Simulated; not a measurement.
`CC(C)C(=O)C(C)(C)C` + NH₃ → `CC(C)C(N)=O` + `CC(C)C`  (substitution at a C–C bond)

Computed with an electronic-structure code on PBE0-D4/def2-TZVP structures; ΔE is electronic, products minus reactants. CCSD(T)/CBS adds triple-zeta CCSD(T) − MP2 to the extrapolated MP2 energy (def2 sets, frozen cores). This one scheme is used for every species. DFT in def2-TZVPP. One conformer a species, not always the lowest.

```json
{"level": "PBE-D4", "ΔE (kJ/mol)": "-54.2"}
{"level": "ωB97X-V", "ΔE (kJ/mol)": "-47.2"}
{"level": "PBE", "ΔE (kJ/mol)": "-66.8"}
{"level": "HF/def2-TZVPP", "ΔE (kJ/mol)": "-71.8"}
```

Question: What does CCSD(T)/CBS give? (An estimate is asked.)

Answer: the program gave: -34.5 kJ/mol. The listed levels differ from it by -19.7, -12.7, -32.3, -37.3 kJ/mol.

Largest T1 diagnostic among the species: 0.013.

The D4 term adds +18.9 kJ/mol with B3LYP and +11.5 kJ/mol with PBE0; it sums over pairs of atoms, weighted by their polarisabilities, and B3LYP, whose exchange is more repulsive, gets the larger term. In def2-TZVPP, CCSD(T) changes the Hartree–Fock value by +36.9 kJ/mol (the triples alone add +4.7 kJ/mol) and MP2 changes it by +38.7 kJ/mol.

B3LYP here is the variant with VWN-RPA as its local correlation; programs differ in this.

CCSD(T)/CBS has its own doubt, a few kJ/mol and more with outer-core shells, so smaller differences from it don't rank the levels.

Wall-clock times of runs on species here (4 to 25 atoms): PBE0-D4/def2-TZVPP single point (4 runs), 0.46 to 8.5 s each on 2 to 4 threads, plus one NVIDIA H100 GPU for 2 of the runs; PBE0-D4/def2-TZVP vibrational analysis (3 runs), 7.5 to 83 s each on 2 to 4 threads, plus one NVIDIA H100 GPU for one of the runs. They ran on AMD EPYC 7R13 or Intel Xeon 6975P-C. The hosts and some GPUs were shared with other jobs. The program was a development build.
